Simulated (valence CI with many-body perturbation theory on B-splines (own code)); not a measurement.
# Rf LXVI in three bases

Calculated by relativistic CI+MBPT: three valence electrons over a frozen Dirac-Fock core [Kr], radial functions for each j: 7 s, 7 p, 8 d, 6 f, 4 g, 1 h, with the one-electron correlation potential Σ1, the two-electron term Σ2, the three-electron term Σ3, Breit, model QED; selected CI, second order for the rest, scaled by the run's own slope (own B-spline code, finite nucleus).

The last digits are not significant, and no measured levels were compared; by estimate large intervals hold to a few tenths of a per cent, small ones and those within an open d or f shell to about a per cent. The list stops below the first excitations out of the core. Only levels of the ground parity were solved; by the run's estimate the other parity begins above the list, which can be wrong where configurations are misplaced.

The reference run has the lowest level (4d3/2^3) J=3/2 and an ionisation energy of 4579.27 eV. Its largest variational space holds 4662 state functions.

Levels are named by their leading jj configuration (3d3/2^4 stands for four electrons in 3d with j = 3/2), which in mixed levels can hold well under half, so a name can repeat and another be missing. Letters in brackets count levels of one name in rising energy.

Changed runs:
A. basis 6 s, 6 p, 5 d, 5 f, 1 g
B. basis 5 s, 5 p, 4 d, 4 f

Excitation energies of the reference run in cm⁻¹, and shifts in cm⁻¹:

```tsv
Level	Reference	A	B
(4d3/2^2 4d5/2) J=5/2 [a]	845245	-206	-599
(4d3/2^2 4d5/2) J=3/2	872268	-172	-262
(4d3/2^2 4d5/2) J=9/2	897669	+6.6	+190
(4d3/2^2 4d5/2) J=7/2	901139	-21	+98
(4d3/2^2 4d5/2) J=1/2	901384	-90	+92
(4d3/2^2 4d5/2) J=5/2 [b]	1025970	+117	+814
(4d3/2 4d5/2^2) J=7/2	1734180	-223	-606
(4d3/2 4d5/2^2) J=9/2	1762620	-138	-258
(4d3/2 4d5/2^2) J=3/2	1783770	-125	-224
Ionisation energy (eV)	4579.27	-0.05	-0.14
```

Run times: 3 timed runs behind this needed 30 to 36 s of wall time each, on one thread of Arm Neoverse V1. The hosts were shared with other jobs, which can slow a run.
